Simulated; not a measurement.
The numbers below are computed, except where a source is named.
Question: Species: the plutonium ion Pu4+. Configuration: [Rn] 5f4. Level of theory: Dirac Kohn-Sham, HCTH/407, spin-unpolarised, spherical densities, finite nucleus; open shells fill j = l - 1/2 first; Fermi nuclear charge, rms radius 5.8948 fm (a radial shooting solver on a logarithmic mesh with Libxc functionals). Some entries of the table are withheld. Estimate them.

orbital,occ.,eigenvalue (eV),<1/r> (bohr^-1)
1s1/2,2,-121884.4,127.2
2s1/2,2,(1),32.33
2p1/2,2,-22231.52,32.34
2p3/2,4,-17971.81,23.37
3s1/2,2,(2),11.75
3p1/2,2,-5524.912,11.67
3p3/2,4,-4537.394,9.289
3d3/2,4,-3963.497,(3)
3d5/2,6,-3765.140,(4)
4s1/2,2,-1550.577,5.043
4p1/2,2,(5),4.938
4p3/2,4,(6),4.120
4d3/2,4,-863.4414,3.944
4d5/2,6,-815.6940,3.779
4f5/2,6,-469.6242,3.523
4f7/2,8,-456.9168,3.460
5s1/2,2,-380.6424,2.257
5p1/2,2,(7),2.148
5p3/2,4,(8),1.842
5d3/2,4,-155.8058,1.625
5d5/2,6,-146.2238,1.563
6s1/2,2,-89.5750,0.9711
6p1/2,2,-69.7533,0.8743
6p3/2,4,-58.1968,0.7550
5f5/2,4,-44.1484,1.085
5f7/2,0,-42.8855,1.061
6d3/2,0,-34.3120,0.5716
6d5/2,0,-33.1423,0.5517
7s1/2,0,-31.4854,0.4347
7p1/2,0,-25.9215,0.3901
7p3/2,0,-23.3028,0.3577

Answer: 
(1) 2s1/2 eigenvalue (eV): -23002.52
(2) 3s1/2 eigenvalue (eV): -5882.870
(3) 3d3/2 <1/r> (bohr^-1): 9.197
(4) 3d5/2 <1/r> (bohr^-1): 8.727
(5) 4p1/2 eigenvalue (eV): -1386.820
(6) 4p3/2 eigenvalue (eV): -1126.061
(7) 5p1/2 eigenvalue (eV): -315.5992
(8) 5p3/2 eigenvalue (eV): -251.8908

Cost: the calculation behind this took 0.21 s (wall time) on one thread of Arm Neoverse V2. The host was shared with other jobs.
